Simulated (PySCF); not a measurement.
Excitations are Tamm–Dancoff values on a coarser integration grid. The basis has no diffuse functions, so Rydberg states are missing or too high.

Cartesian coordinates (Å):
SMILES: FC(F)(c1cccc(c1)O)F
```xyz
16

O      2.6717    -1.1346     0.4728
C      1.5666    -0.3892     0.2822
C      1.7060     1.0034     0.3087
C      0.5938     1.8151     0.1238
C     -0.6684     1.2621    -0.0911
C     -0.7997    -0.1245    -0.1195
C     -2.1387    -0.7450    -0.4079
F     -2.2608    -1.9496     0.1608
F     -3.1435     0.0142     0.0348
F     -2.3257    -0.9153    -1.7225
C      0.3068    -0.9525     0.0679
H      2.4434    -2.0694     0.4315
H      2.6981     1.4249     0.4803
H      0.7118     2.9007     0.1510
H     -1.5436     1.8983    -0.2283
H      0.1821    -2.0386     0.0554
```
Charge 0, multiplicity 1.

**Question.** What S1 excitation (TDA), HOMO–LUMO gap, S1 oscillator strength, total energy and dipole moment does PySCF with PBE0-D3(BJ)/def2-TZVP // PBE0-D3(BJ)/def2-SVP give?

**Answer.** 
| Quantity | Value |
|---|---|
| S1 excitation (TDA) | 5.12 eV |
| HOMO–LUMO gap | 6.02 eV |
| S1 oscillator strength | 0.049 |
| total energy | -644.1205 Ha |
| dipole moment | 0.390 e·Å |
